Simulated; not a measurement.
Species: trihydroxysilyloxyboronic acid, sum formula H5BSiO6, charge 0, multiplicity 1. 
Geometry from a B3LYP-D3(BJ)/def2-TZVP optimisation:
```
O
B 1 1.3536
O 2 1.3688 1 117.93
H 3 0.9598 2 116.31 1 179.46
O 2 1.3877 1 118.01 3 179.51
H 5 0.9599 2 116.69 1 179.11
Si 1 1.6484 2 134.13 3 174.39
O 7 1.6276 1 109.13 2 26.49
H 8 0.9646 7 114.65 1 -26.75
O 7 1.6287 8 109.91 9 94.34
H 10 0.9601 7 117.63 8 159.34
O 7 1.6302 8 111.58 9 -147.17
H 12 0.9598 7 118.36 8 62.32
```

Property: vertical triplet-singlet gap (E(triplet) - E(singlet); each state is the SCF solution reached for its spin), in kcal/mol. Valence correlation only, unless marked. UHF or UKS for open shells. Spin-orbit coupling is left out. No relativistic terms. 

```csv
level,program,vertical triplet-singlet gap (kcal/mol)
B3LYP/def2-TZVPD,unnamed code,(withheld)
PBE0/def2-TZVPD,unnamed code,(withheld)
wB97M-V/def2-TZVPD,unnamed code,185.7
wB97X-V/def2-TZVPD,unnamed code,188.4
B2PLYP/def2-TZVPD,unnamed code,184.6
SCS-MP2/aug-cc-pV(D+d)Z,unnamed code,188.4
```

**Question.** Some entries are withheld; supply them.

**Answer.** 
- B3LYP/def2-TZVPD, vertical triplet-singlet gap (kcal/mol): 164.9
- PBE0/def2-TZVPD, vertical triplet-singlet gap (kcal/mol): 169.2
